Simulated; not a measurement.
Correlation energies from several functionals, in hartree. Species: P [Ne] 3s2 3p3; Li2+ 1s1; Cm3+ [Rn] 5f7. Method: non-relativistic Kohn-Sham, r2SCAN, spin-polarised, spherical densities, point nucleus; meta-GGA in the generalised Kohn-Sham scheme; computed with a radial shooting solver on a logarithmic mesh with Libxc functionals. Every spin shell is full or empty, so the densities are truly spherical. Functionals are evaluated on that one density, not self-consistently.

| functional | P | Li2+ | Cm3+ |
|---|---|---|---|
| PW92 | -1.1132 | -0.034201 | -10.022 |
| PZ | -1.1084 | -0.034326 | -10.026 |
| Wigner | -0.68864 | 0 | -4.9807 |
| Chachiyo | -1.0907 | -0.033857 | -9.9123 |
| PBE | -0.52617 | -0.0062186 | -5.9773 |
| LYP | -0.56708 | 0 | -5.1383 |
| PW91 | -0.57740 | -0.0077506 | -6.4039 |
| AM05 | -1.0077 | -0.029873 | -9.4836 |
| TPSS | -0.53143 | 0 | -5.9743 |
| revTPSS | -0.54629 | 0 | -6.0172 |
| SCAN | -0.52287 | 0 | -6.0225 |
| r2SCAN | -0.52758 | 0 | -6.0325 |
| Tao-Mo | -0.47971 | 0 | -5.8630 |

Time and hardware: 3 timed runs behind this needed 0.09 to 0.42 s of wall time each, on one thread (processor not recorded).
